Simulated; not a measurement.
Born–Oppenheimer molecular dynamics of BF$_{3}$H$_{2}$ (6 atoms, charge 0, multiplicity 1). It starts at the highest image of a converged band, a first-order saddle point between two minima.

The calculation used an electronic-structure code, RKS PBE0-D4/def2-SVP.

- ensemble: NVE (velocity Verlet)
- time step: 0.5 fs
- steps asked: 200
- starting velocities drawn for: 300 K
- seed: 4970

Frames 0.5 fs apart, positions in Å, forces in eV/Å.

Velocities at 70 fs (Å/ps):

```
B 2.54 3.64 -11.89
F 0.09 3.12 17.43
F 0.11 -3.36 -3.94
F -1.74 -3.01 -3.22
H -2.68 22.93 -37.08
H 4.48 -0.57 -28.79
```

```xyz
6
Properties=species:S:1:pos:R:3:forces:R:3 time_fs=70 energy_less_start_eV=-0.436 T=1144
B 0.005 -0.400 -1.001 0.02 -0.97 -0.36
F 0.061 0.193 2.329 -0.36 1.07 0.20
F 1.155 0.068 -0.579 -0.44 0.49 0.26
F -1.173 0.012 -0.602 0.31 0.63 0.39
H 0.011 -1.302 -1.791 0.11 -0.10 -0.21
H -0.228 1.074 2.497 0.36 -1.12 -0.27
6
Properties=species:S:1:pos:R:3:forces:R:3 time_fs=70.5 energy_less_start_eV=-0.445 T=1159
B 0.006 -0.398 -1.007 -0.11 -0.95 -0.40
F 0.061 0.195 2.337 -0.24 0.69 0.11
F 1.155 0.066 -0.581 -0.41 0.49 0.28
F -1.174 0.011 -0.604 0.40 0.59 0.38
H 0.010 -1.291 -1.810 0.12 -0.08 -0.18
H -0.225 1.073 2.483 0.23 -0.74 -0.18
6
Properties=species:S:1:pos:R:3:forces:R:3 time_fs=71 energy_less_start_eV=-0.450 T=1170
B 0.008 -0.397 -1.013 -0.23 -0.93 -0.43
F 0.061 0.197 2.346 -0.08 0.20 0.02
F 1.155 0.064 -0.583 -0.38 0.48 0.29
F -1.175 0.009 -0.605 0.49 0.54 0.36
H 0.009 -1.280 -1.829 0.12 -0.05 -0.15
H -0.222 1.069 2.467 0.07 -0.25 -0.09
6
Properties=species:S:1:pos:R:3:forces:R:3 time_fs=71.5 energy_less_start_eV=-0.451 T=1172
B 0.009 -0.396 -1.020 -0.34 -0.91 -0.47
F 0.061 0.199 2.355 0.10 -0.33 -0.05
F 1.154 0.063 -0.585 -0.36 0.47 0.31
F -1.176 0.008 -0.607 0.58 0.50 0.34
H 0.009 -1.269 -1.849 0.13 -0.01 -0.10
H -0.219 1.065 2.452 -0.10 0.29 -0.03
6
Properties=species:S:1:pos:R:3:forces:R:3 time_fs=72 energy_less_start_eV=-0.448 T=1166
B 0.010 -0.395 -1.026 -0.45 -0.88 -0.50
F 0.061 0.200 2.364 0.25 -0.82 -0.09
F 1.154 0.061 -0.587 -0.35 0.46 0.32
F -1.176 0.007 -0.608 0.67 0.45 0.32
H 0.008 -1.258 -1.868 0.13 0.02 -0.05
H -0.216 1.062 2.437 -0.26 0.78 0.01
6
Properties=species:S:1:pos:R:3:forces:R:3 time_fs=72.5 energy_less_start_eV=-0.444 T=1158
B 0.011 -0.394 -1.032 -0.54 -0.85 -0.53
F 0.061 0.202 2.372 0.36 -1.16 -0.09
F 1.154 0.060 -0.589 -0.34 0.44 0.33
F -1.177 0.005 -0.610 0.76 0.40 0.29
H 0.008 -1.247 -1.888 0.13 0.06 0.00
H -0.213 1.060 2.421 -0.37 1.12 0.00
6
Properties=species:S:1:pos:R:3:forces:R:3 time_fs=73 energy_less_start_eV=-0.443 T=1157
B 0.012 -0.393 -1.039 -0.62 -0.81 -0.56
F 0.061 0.203 2.381 0.39 -1.27 -0.06
F 1.154 0.059 -0.590 -0.34 0.41 0.33
F -1.177 0.004 -0.611 0.84 0.35 0.26
H 0.009 -1.236 -1.908 0.13 0.09 0.06
H -0.211 1.062 2.406 -0.40 1.23 -0.02
6
Properties=species:S:1:pos:R:3:forces:R:3 time_fs=73.5 energy_less_start_eV=-0.446 T=1164
B 0.013 -0.392 -1.045 -0.69 -0.75 -0.57
F 0.061 0.204 2.390 0.35 -1.12 -0.03
F 1.154 0.057 -0.592 -0.35 0.39 0.32
F -1.178 0.003 -0.612 0.92 0.29 0.23
H 0.009 -1.224 -1.928 0.13 0.12 0.10
H -0.211 1.066 2.390 -0.35 1.08 -0.06
6
Properties=species:S:1:pos:R:3:forces:R:3 time_fs=74 energy_less_start_eV=-0.453 T=1176
B 0.013 -0.392 -1.052 -0.74 -0.69 -0.57
F 0.061 0.206 2.398 0.23 -0.75 -0.01
F 1.153 0.056 -0.594 -0.37 0.35 0.32
F -1.178 0.002 -0.614 0.99 0.24 0.19
H 0.010 -1.212 -1.948 0.12 0.14 0.15
H -0.211 1.073 2.375 -0.23 0.70 -0.08
6
Properties=species:S:1:pos:R:3:forces:R:3 time_fs=74.5 energy_less_start_eV=-0.458 T=1186
B 0.014 -0.392 -1.059 -0.78 -0.61 -0.56
F 0.061 0.207 2.407 0.07 -0.24 -0.02
F 1.153 0.055 -0.595 -0.39 0.32 0.30
F -1.178 0.001 -0.615 1.06 0.19 0.16
H 0.011 -1.200 -1.967 0.12 0.15 0.19
H -0.211 1.081 2.359 -0.07 0.20 -0.07
6
Properties=species:S:1:pos:R:3:forces:R:3 time_fs=75 energy_less_start_eV=-0.459 T=1187
B 0.014 -0.392 -1.066 -0.80 -0.53 -0.53
F 0.062 0.208 2.416 -0.10 0.30 -0.06
F 1.153 0.054 -0.597 -0.42 0.28 0.29
F -1.178 0.000 -0.616 1.12 0.14 0.13
H 0.013 -1.188 -1.986 0.11 0.15 0.22
H -0.212 1.090 2.343 0.10 -0.35 -0.03
6
Properties=species:S:1:pos:R:3:forces:R:3 time_fs=75.5 energy_less_start_eV=-0.455 T=1179
B 0.014 -0.392 -1.073 -0.80 -0.43 -0.49
F 0.062 0.209 2.425 -0.25 0.79 -0.13
F 1.152 0.052 -0.599 -0.46 0.24 0.26
F -1.178 -0.001 -0.618 1.17 0.09 0.09
H 0.015 -1.175 -2.004 0.10 0.15 0.24
H -0.213 1.098 2.327 0.25 -0.84 0.03
```

Of the whole run (100 fs, mean temperature of the second half 1186 K): The conserved energy stayed within 0.083 meV per atom of its start (net change -0.022 meV per atom), so the integration is sound. The kinetic energy rose, since the run started high on the potential surface and went downhill. It ends in pieces (BF2H + FH), so much of that is their flight and rotation, not heat. A run of 0.1 ps of so small a system gives no equilibrium averages. The orbitals stay closed-shell, which can raise the energy where a bond breaks towards radicals; this wasn't checked here.

Time of the run: 5.5 min on 1 thread of Arm Neoverse V1 (shared host), peak memory 0.12 GiB.
